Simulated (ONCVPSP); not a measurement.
PBE ONCV dataset for Po, scalar-relativistic all-electron reference.

* Element: polonium (Po)
* Generator: ONCVPSP 4.0.1
* Type: optimised norm-conserving Vanderbilt (ONCV)
* Functional: PBE
* Relativity: scalar-relativistic
* Frozen core: [Xe] 4f14 5d10
* Valence charge: 6
* Reference configuration: 6s2 6p3 (charge +1)
* Partial waves: 6s: rc 1.80 bohr, ncon 5, nbas 9, qcut 3.5 1/bohr, 2 projectors, debl 0.8 Ha; 6p: rc 2.15 bohr, ncon 5, nbas 8, qcut 3.5 1/bohr, 1 projector; d scattering state at 0.27 Ha: rc 1.85 bohr, ncon 4, nbas 8, qcut 6.1 1/bohr, 2 projectors, debl 3.3 Ha
* Local potential: polynomial inside 1.30 bohr (lpopt 5, dvloc0 4 Ha)
* Core correction: none

All-electron outer shells of the reference configuration (PBE, scalar-relativistic, ld1.x):

```csv
shell,level (eV),outermost node (bohr),outermost maximum (bohr)
5p,-114.76,0.47,0.83
5d,-41.77,0.50,0.99
6s,-24.98,0.96,1.77
6p,-12.97,1.10,2.24
```

**Question.** Is a potential produced?

**Answer.** No. ONCVPSP 4.0.1 stopped with "ERROR pspot: first pseudo wave function has node, program will stop": the optimised pseudo-wave of the first projector has a node, so the radial equation cannot be inverted for a potential. It happened in the s channel.

The ONCVPSP run behind this lasted 0.31 s of wall time on one thread (processor not recorded).
